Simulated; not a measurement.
Reaction (ligand exchange at the Si–C bond): `C=C1CC1(F)[SiH3]` + `CSCS` → `CSCS[SiH3]` + `C=C1CC1F`

Calculated with an electronic-structure code (gas phase, PBE0-D4/def2-TZVP geometries, no zero-point term in ΔE). CCSD(T)/CBS adds triple-zeta CCSD(T) − MP2 to the extrapolated MP2 energy (def2 sets, frozen cores). Functionals use def2-TZVPP. Each species was taken in one conformer, which may not be the lowest.

| level | ΔE (kcal/mol) |
| --- | --- |
| PBE-D4 | -15.4 |
| r2SCAN | -15.3 |

(1) What does CCSD(T)/CBS give? (Best estimate.)

Largest T1 diagnostic among the species: 0.012.

Answers

(1) The calculation gave: -15.1 kcal/mol. The listed levels differ from it by -0.3, -0.2 kcal/mol.

The D4 term adds −1.1 kcal/mol with B3LYP and −0.6 kcal/mol with PBE0; it sums over pairs of atoms, weighted by their polarisabilities, and B3LYP, whose exchange is more repulsive, gets the larger term.

B3LYP here is the variant with VWN-RPA as its local correlation; programs differ in this.

CCSD(T)/CBS has its own doubt, a few kJ/mol and more with outer-core shells, so smaller differences from it don't rank the levels.

Wall-clock times of runs on species here (10 to 13 atoms): PBE-D4/def2-TZVPP single point (4 runs), 3 to 4.3 s each; CCSD(T)/def2-TZVPP single point (4 runs), 2 to 14 min each. They ran on 2 to 4 threads of various Arm Neoverse and Intel Xeon processors. The hosts were shared, so the times are rough. The program was a development build.
